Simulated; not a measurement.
The gradient vanishes at this geometry of InF3 (point group D3h).

```xyz
4

In    -0.0004     0.0003    -0.0003
F     -1.6469    -1.0347     0.0251
F      0.0024     1.8101    -0.7128
F      1.6449    -0.7758     0.6880
```
Charge 0, spin multiplicity 1.

Q: A frequency calculation with PBE/def2-TZVP with def2 ECPs, unrestricted follows. What does it show?

A: Minimum. Modes (cm⁻¹): 114, 114, 135, 561, 597, 597. No other multiplicity that converged ends lower. At this point <S²> = 0.00. Spin–orbit coupling is left out, which matters for heavy atoms.
